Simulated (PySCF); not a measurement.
Species: C5H3NSe.
Structure used (GFN2-xTB), in Å, numbered top down from 1:
```xyz
10
C5H3NSe angstrom
N     -2.8024   -1.3353    0.4264
C     -1.8140   -0.7849    0.2380
C     -0.5967   -0.1167    0.0101
C      0.6658   -0.6737    0.3686
C      1.7220    0.1188    0.0690
Se     1.2113    1.7152   -0.7295
C     -0.5257    1.1207   -0.5748
H      0.7535   -1.6402    0.8348
H      2.7580   -0.1032    0.2505
H     -1.3628    1.7040   -0.9157
```

Closed-shell single points with PySCF (density fitting; grid level 2 and gas phase unless stated) on one GFN2-xTB geometry.

Problem. Rank these settings by the HOMO energy, lowest first.
A. mPW1PW91/pcSseg-1, IEF-PCM cyclohexane, energy threshold 1e-08 Eh, level shift 0.1 Eh
B. PBE/6-311G**
C. WP04/STO-3G, IEF-PCM chloroform, fitting basis def2-qzvpp-jkfit

Solution. A (-7.51 eV), C (-7.29 eV), B (-6.40 eV).

Problem. Rank these settings by the number of (spherical) basis functions, lowest first.
A. WP04/STO-3G, IEF-PCM chloroform, fitting basis def2-qzvpp-jkfit
B. PBE0/def2-SVPD
C. mPW1PW91/pcSseg-1, IEF-PCM cyclohexane, energy threshold 1e-08 Eh, level shift 0.1 Eh
D. PBE/6-311G**

Solution. A (51), C (158), D (170), B (185).

All figures of these runs:

```csv
settings,basis functions,SCF cycles,E (Eh),HOMO (eV),LUMO (eV),dipole (D)
"mPW1PW91/pcSseg-1, IEF-PCM cyclohexane, energy threshold 1e-08 Eh, level shift 0.1 Eh",158,10,-2648.4452,-7.51,-1.59,5.07
PBE/6-311G**,170,15,-2647.9661,-6.40,-2.34,4.42
"WP04/STO-3G, IEF-PCM chloroform, fitting basis def2-qzvpp-jkfit",51,10,-2636.7840,-7.29,-1.69,4.72
PBE0/def2-SVPD,185,12,-2647.5661,-7.55,-1.69,4.52
```

Cycle counts include a coarse-grid stage where the run had one. All basis functions are spherical, in the Pople sets too. WP04 was designed for NMR shieldings or shifts; total energies of different functionals aren't comparable. Geometry: GFN2-xTB; no vibrations or thermal averaging.

Wall times with 10 atoms in the input: WP04/STO-3G NMR shielding, 7.7 s; mPW1PW91/pcSseg-1 NMR shielding, 30 s; TDDFT PBE0/def2-SVPD, 40 s; PBE/6-311G** NMR shielding, 47 s. They ran on one thread of Arm Neoverse N1. The times give a sense of scale, and aren't a controlled comparison. The hosts were shared with other jobs, which can slow a run.
